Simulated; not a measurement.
A set of 12 reactions (group exchange), with CCSD(T)/CBS values in kJ/mol:

| reaction | ΔE |
| --- | --- |
| `[F][GeH2][SiH2]Cl` + `Cc1ccc2ccccc2c1` → `C[SiH2][GeH2][F]` + `Clc1ccc2ccccc2c1` | 110.5 |
| `C[SiH2]B(O)Cl` + CH₃NH₂ → `NCB(O)Cl` + `C[SiH3]` | -18.7 |
| `N#CC[SeH]` + `CC(O)F` → `CC(O)(F)[SeH]` + `CC#N` | -21.4 |
| `[AlH2][C@H]1[SiH2][Si@@H]1S` + `C=CC(C)=N` → `C=[C]([AlH2])C(C)=N` + `S[SiH]1C[SiH2]1` | 40.5 |
| `O[SiH](O)N[SiH](F)F` + CH₄ → `C[SiH](F)N[SiH](O)O` + H–F | 152.4 |
| `[NH2][Ge]([NH2])([Cl])[Cl]` + CH₄ → `[CH3][Ge]([NH2])([Cl])[Cl]` + NH₃ | 31.1 |
| `[SiH3][S][GeH3]` + `CC#CS[SiH3]` → `[SiH3][SiH2][S][GeH3]` + `CC#CS` | 56.6 |
| `NC[TeH]` + `FC1C=N1` → `FC1N=C1[TeH]` + CH₃NH₂ | -25.5 |
| `N=C[S][SnH3]` + CH₃OH → `[SnH4]` + `N=CSCO` | 85.1 |
| `C[CH](C)[InH][CH](C)C` + `OCO` → `CC(O)O` + `C[CH2][InH][CH](C)C` | -25.6 |
| `N#CC[SeH]` + `[F][SnH]([F])[F]` → `[F][Sn]([F])([F])[SeH]` + `CC#N` | -144.2 |
| `CB/C(F)=C\O` + `O[SiH2]I` → `CB[SiH](O)I` + `O/C=C\F` | 34.2 |

Computed with an electronic-structure code on PBE0-D4/def2-TZVP structures; ΔE is electronic, products minus reactants. CBS: MP2 limit from def2 TZ/QZ plus the TZ coupled-cluster correction, frozen cores. This one scheme is used for every species. Double bonds are as drawn, so ΔE can hold a change between cis and trans. Functionals use def2-TZVPP. B3LYP here is the variant with VWN-RPA as its local correlation; programs differ in this. Elements past krypton have def2 core potentials. For Ge, I, In, Se, Sn, Te outer-core shells are correlated without core-valence functions, which leaves a few kJ/mol of doubt a bond. Scalar relativity is left out up to krypton. One conformer a species, not always the lowest.

Q: Give the mean, mean absolute and largest difference (level minus CCSD(T)/CBS, kJ/mol) for: PBE-D4, r2SCAN-D4, ωB97X-V, PBE, PBE0, B3LYP, HF/def2-TZVPP, MP2/def2-TZVPP, CCSD/def2-TZVPP, HF/def2-QZVPP, SCS-MP2/def2-QZVPP, HF/CBS(def2), MP2/CBS(def2), CCSD/CBS(def2). (An estimate is asked.)

A: The calculation gave: 
```tsv
level	mean	mean absolute	largest
PBE-D4	-4.3	6.3	-11.8
r2SCAN-D4	-2.0	5.0	-10.3
ωB97X-V	-0.9	3.8	-11.5
PBE	-3.5	5.6	-10.9
PBE0	-2.0	3.5	-7.9
B3LYP	0.7	4.9	11.9
HF/def2-TZVPP	6.2	9.8	28.4
MP2/def2-TZVPP	1.1	3.8	9.7
CCSD/def2-TZVPP	1.0	3.5	10.6
HF/def2-QZVPP	6.5	10.3	30.5
SCS-MP2/def2-QZVPP	2.7	3.8	9.7
HF/CBS(def2)	6.6	10.3	30.8
MP2/CBS(def2)	1.0	2.8	10.6
CCSD/CBS(def2)	0.9	1.6	3.6
```

The largest T1 diagnostic in the set is 0.015, for `[F][SnH]([F])[F]` (customary mark 0.02).

CCSD(T)/CBS is a level of theory with its own doubt, and the functionals carry their triple-zeta basis error, so these figures describe this set and don't rank the functionals.

Wall times of runs on species here (2 to 22 atoms): PBE-D4/def2-TZVPP single point (44 runs), 0.2 to 12 s each on 2 to 5 threads, plus one NVIDIA H100 GPU for 6 of the runs; CCSD(T)/def2-QZVPP single point (7 runs), 0.75 to 87 s each on 2 to 4 threads, plus one NVIDIA H100 GPU for 2 of the runs; MP2/def2-QZVPP single point (36 runs), 4.5 to 68 s each on 2 to 5 threads, plus one NVIDIA H100 GPU for 6 of the runs; CCSD(T)/def2-TZVPP single point (44 runs), 0.25 s to 21 min each on 2 to 5 threads, plus one NVIDIA H100 GPU for 6 of the runs. They ran on various AMD EPYC, Arm Neoverse and Intel Xeon processors (where recorded). Some hosts and some GPUs were shared, so the times are rough. The program was a development build.
